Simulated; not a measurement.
Reactions of BH8NSi2 (`BN([SiH3])[SiH3]`).

Computed with an electronic-structure code on PBE0-D4/def2-TZVP structures; ΔE is electronic, products minus reactants. CBS: MP2 limit from def2 TZ/QZ plus the TZ coupled-cluster correction, frozen cores. This one scheme is used for every species, atoms too. DFT in def2-TZVPP. B3LYP here is the variant with VWN-RPA as its local correlation; programs differ in this. Open shells (•) are unrestricted, without spin–orbit coupling. Spin–orbit coupling would lower the free atoms: a little for B, Cl, Si. For Ge outer-core shells are correlated without core-valence functions, so the limit isn't a true one: a few kJ/mol of doubt a bond, and 10 to 20 or more in all where bonds break to atoms. Scalar relativity is left out up to krypton. Each species was taken in one conformer, which may not be the lowest.

```tsv
reaction	CCSD/CBS(def2) (kJ/mol)	PBE-D4 (kJ/mol)	B3LYP-D4 (kJ/mol)
`BN([SiH3])[SiH3]` → B• + 8 H• + N• + 2 Si•	3902	3915	3958
`BN([SiH3])[SiH3]` + `N=C(F)[SiH3]` → `FBN([SiH3])[SiH3]` + `N=C[SiH3]`	-176	-155	-165
`BN([SiH3])[SiH3]` + `C1=NC1` → `[SiH3]C1C=N1` + `BN[SiH3]`	51	40	48
`BN([SiH3])[SiH3]` + Cl• → `BN([SiH2])[SiH3]`• + HCl	-36	-67	-43
`BN([SiH3])[SiH3]` + `[OH][GeH]([F])[F]` → `[F][GeH]([F])[O][SiH3]` + `BN[SiH3]`	-60	-50	-59
`BN([SiH3])[SiH3]` + `CB(N)N` → `BNB(C)N` + `[SiH3]N[SiH3]`	-7	-7	-8
`BN([SiH3])[SiH3]` → `B[SiH2]N[SiH3]`	149	145	152
`BN([SiH3])[SiH3]` → `B[N][SiH3]`• + `[SiH3]`•	433	388	399
`BN([SiH3])[SiH3]` + `C=C[SiH2]N` → `BN[SiH2]C=C` + `[SiH3]N[SiH3]`	-17	-16	-17
`BN([SiH3])[SiH3]` + `N[SiH2]CO` → `BN[SiH2]CO` + `[SiH3]N[SiH3]`	-10	-7	-10
```

(1) Give the CCSD(T)/CBS values in the same order. (An estimate is asked.)

Largest T1 diagnostic: 0.026, for `B[N][SiH3]`•, so its coupled-cluster energy is less sure.

Answers

(1) The calculation gave: 3938, -173, 50, -42, -57, -6, 152, 440, -16, -8 kJ/mol.

Wall times of runs on species here (2 to 13 atoms): PBE-D4/def2-TZVPP single point (21 runs), 0.25 to 6 s each; B3LYP-D4/def2-TZVPP single point (21 runs), 0.25 to 11 s each; PBE0-D4/def2-TZVP relaxation (21 runs), 0.65 s to 1.7 min each; PBE0-D4/def2-TZVP vibrational analysis (19 runs), 1.5 s to 5.3 min each. They ran on 2 to 4 threads of various AMD EPYC and Arm Neoverse processors (where recorded). Some hosts were shared with other jobs. The program was a development build.
